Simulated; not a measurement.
Lv, configuration [Rn] 5f14 6d10 7s2 7p3 6f1 (a chosen configuration; the ground configuration is not known).

Method: Dirac Kohn-Sham, exchange-only LDA, spin-unpolarised, spherical densities, finite nucleus; open shells fill j = l - 1/2 first; Fermi nuclear charge, rms radius 6.12 fm (estimated from 0.836 A^(1/3) + 0.57 fm); computed with a radial shooting solver on a logarithmic mesh with Libxc functionals.

Energy parts (Ry):
| part | energy |
|---|---|
| total | -104401.7179 |
| kinetic | 155646.2693 |
| electron-nucleus | -295245.3110 |
| Hartree | 36633.6217 |
| exchange | -1436.2978 |

Orbitals (lengths in bohr, moments of r in powers of bohr; r(90%) holds 90 % of the orbital's charge):
| orbital | occ. | eigenvalue (Ry) | r(90%) | <r^2> | <r> | <1/r> | small-component weight |
|---|---|---|---|---|---|---|---|
| 1s1/2 | 2 | -15495.78 | 0.0176 | 0.0001240 | 0.009161 | 204.2 | 2.25e-01 |
| 2s1/2 | 2 | -3206.106 | 0.0611 | 0.001746 | 0.03751 | 55.54 | 5.62e-02 |
| 2p1/2 | 2 | -3138.807 | 0.0509 | 0.001096 | 0.02865 | 56.97 | 5.73e-02 |
| 2p3/2 | 4 | -2161.064 | 0.0699 | 0.002243 | 0.04281 | 30.00 | 4.19e-02 |
| 3s1/2 | 2 | -866.8974 | 0.150 | 0.01166 | 0.1001 | 19.21 | 1.98e-02 |
| 3p1/2 | 2 | -830.9382 | 0.142 | 0.01006 | 0.09196 | 19.45 | 2.00e-02 |
| 3p3/2 | 4 | -593.0542 | 0.176 | 0.01604 | 0.1172 | 12.28 | 1.54e-02 |
| 3d3/2 | 4 | -533.6174 | 0.155 | 0.01168 | 0.09965 | 12.18 | 1.53e-02 |
| 3d5/2 | 6 | -494.9327 | 0.164 | 0.01317 | 0.1063 | 11.21 | 1.44e-02 |
| 4s1/2 | 2 | -252.6416 | 0.309 | 0.05242 | 0.2149 | 8.114 | 7.80e-03 |
| 4p1/2 | 2 | -234.3399 | 0.305 | 0.05038 | 0.2097 | 8.097 | 7.77e-03 |
| 4p3/2 | 4 | -165.7364 | 0.368 | 0.07421 | 0.2554 | 5.666 | 5.98e-03 |
| 4d3/2 | 4 | -136.5981 | 0.364 | 0.06993 | 0.2463 | 5.502 | 5.75e-03 |
| 4d5/2 | 6 | -125.9861 | 0.380 | 0.07654 | 0.2581 | 5.151 | 5.40e-03 |
| 4f5/2 | 6 | -87.83025 | 0.360 | 0.06467 | 0.2369 | 4.945 | 5.04e-03 |
| 4f7/2 | 8 | -84.67022 | 0.367 | 0.06753 | 0.2424 | 4.815 | 4.90e-03 |
| 5s1/2 | 2 | -68.51645 | 0.594 | 0.1999 | 0.4223 | 3.758 | 3.03e-03 |
| 5p1/2 | 2 | -60.05989 | 0.605 | 0.2051 | 0.4268 | 3.674 | 2.93e-03 |
| 5p3/2 | 4 | -39.81112 | 0.728 | 0.2975 | 0.5148 | 2.731 | 2.20e-03 |
| 5d3/2 | 4 | -27.33356 | 0.776 | 0.3300 | 0.5397 | 2.533 | 1.95e-03 |
| 5d5/2 | 6 | -24.54874 | 0.812 | 0.3613 | 0.5649 | 2.387 | 1.81e-03 |
| 6s1/2 | 2 | -14.09789 | 1.18 | 0.7943 | 0.8447 | 1.701 | 9.58e-04 |
| 6p1/2 | 2 | -10.86089 | 1.26 | 0.8853 | 0.8902 | 1.598 | 8.64e-04 |
| 5f5/2 | 6 | -9.64823 | 0.948 | 0.4661 | 0.6350 | 2.045 | 1.38e-03 |
| 5f7/2 | 8 | -9.02065 | 0.970 | 0.4883 | 0.6499 | 1.991 | 1.33e-03 |
| 6p3/2 | 4 | -6.23710 | 1.57 | 1.374 | 1.109 | 1.198 | 5.75e-04 |
| 6d3/2 | 4 | -2.39456 | 2.00 | 2.115 | 1.363 | 0.9585 | 3.78e-04 |
| 6d5/2 | 6 | -1.98452 | 2.15 | 2.427 | 1.458 | 0.8896 | 3.30e-04 |
| 7s1/2 | 2 | -1.81419 | 2.83 | 4.356 | 1.972 | 0.6631 | 1.82e-04 |
| 7p1/2 | 2 | -1.04420 | 3.40 | 6.092 | 2.320 | 0.5570 | 1.27e-04 |
| 7p3/2 | 1 | -0.55023 | 4.68 | 11.39 | 3.167 | 0.3943 | 6.39e-05 |
| 6f5/2 | 1 | -0.01408 | 28.8 | 442.7 | 19.91 | 0.05706 | 7.06e-07 |
| 6f7/2 | 0 | -0.01408 | 28.8 | 442.8 | 19.92 | 0.05705 | 7.05e-07 |

The highest occupied level is 6f5/2 at -0.192 eV. The density falls to 0.001 e/bohr^3 at r = 4.37 bohr. The electron density at the nucleus is 5.027e+07 e/bohr^3. Summed over all electrons, <r^2> = 521.4 bohr^2, which gives a Langevin (diamagnetic) susceptibility term of -413 x 10^-6 cm^3/mol.

Cost: the run behind this took 0.23 s on one thread (processor not recorded).
